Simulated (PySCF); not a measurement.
PySCF input:

```python
from pyscf import gto, scf, mp, cc as ccmod

mol = gto.M(
    atom='''
    H    -0.00000000   -0.00000000   -1.94064139
    N    -0.00000000   -0.00000000   -0.94059254
    Si    0.00000000    0.00000000    0.60891351
    ''',
    basis='cc-pvdz',
    charge=0,
    spin=0,
    verbose=4,
)

mf = scf.RHF(mol)
mf.conv_tol = 1e-10
mf.max_cycle = 100
mf.kernel()
mp2 = mp.MP2(mf, frozen=6).run()
cc = ccmod.CCSD(mf, frozen=6)
cc.max_cycle = 100
cc.kernel()
et = cc.ccsd_t()
print(f'E(CCSD(T)) = {cc.e_tot + et:.9f}')
```

**Question.** What final total energy does it print?

**Answer.** -344.21655 Eh (CCSD(T)/cc-pVDZ).
